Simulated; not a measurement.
Input:

Input:
```yaml
crystal:
  periodic: [false, false, false]
  atoms:
    - {symbol: Zn, position_ang: [0.18898916, 0.85752296, 1.20036317]}
    - {symbol: Br, position_ang: [-0.19657185, 0.82911682, -1.47188517]}
    - {symbol: Br, position_ang: [0.07757958, -1.68812204, 0.30150872]}
basis:
  gaussian:
    orbitals: def2-TZVP
hamiltonian:
  xc: b3lyp
  dispersion: d3bj
magnetization: {spin_polarized: true, initial_magnetization: 2}
relax: {f_tol: 0.002, max_steps: 150}
```

**Question.** Which total energy does the run end on?

**Answer.** -6927.82945 Eh (B3LYP-D3(BJ)/def2-TZVP). This is the energy of ZnBr₂ relaxed in a bent triplet state (⟨S²⟩ = 2.005), not of its ground state, the linear closed-shell singlet. The basis has 144 functions.
